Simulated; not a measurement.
Name a neutral molecule of C, Cl, F, Si and H with size of the dipole moment (B3LYP/def2-TZVPP) between 2.15 and 2.45 D and HOMO energy (PBE0/def2-TZVPP) between -9.00 and -8.70 eV (PBE0-D4/def2-TZVP geometry).

`C=C[Si](F)(F)Cl` (2.41 D, -8.78 eV). Other molecules can fit too; these were computed, each in one conformer that needn't be the lowest.

B3LYP here is the variant with VWN-RPA as its local correlation; programs differ in this.

Wall-clock times of runs on this molecule (9 atoms): PBE0-D4/def2-TZVPP single point, 3.3 s; PBE0-D4/def2-TZVP vibrational analysis, 2.5 min. They ran on 4 threads (processor not recorded). The program was a development build.
